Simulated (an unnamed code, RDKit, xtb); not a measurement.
Molecule: fluoro(triiodo)germane, sum formula GeI3F, net charge 0, singlet state. SMILES: [F][Ge]([I])([I])[I]

Atoms: F1, Ge2, I3, I4, I5. Bonds: F1-Ge2, Ge2-I3, Ge2-I4, Ge2-I5.

Optimised bond lengths (Å) and angles (degrees) at several levels: GFN-FF with xtb; UFF with RDKit; GFN1-xTB with xtb; GFN2-xTB with xtb; PBE/def2-TZVP with the unnamed code; r2SCAN/def2-TZVP with the unnamed code; wB97X-V/def2-TZVP with the unnamed code.

```tsv
coordinate	GFN-FF	UFF	GFN1-xTB	GFN2-xTB	PBE/def2-TZVP	r2SCAN/def2-TZVP	wB97X-V/def2-TZVP
F1-Ge2	1.705	1.756	1.718	1.783	1.754	1.729	1.727
Ge2-I3	2.544	2.537	2.496	2.532	2.517	2.493	2.473
F1-Ge2-I3	104.4	109.5	104.2	105.5	106.2	106.1	106.5
I3-Ge2-I4	114.0	109.5	114.2	113.2	112.5	112.6	112.3
```
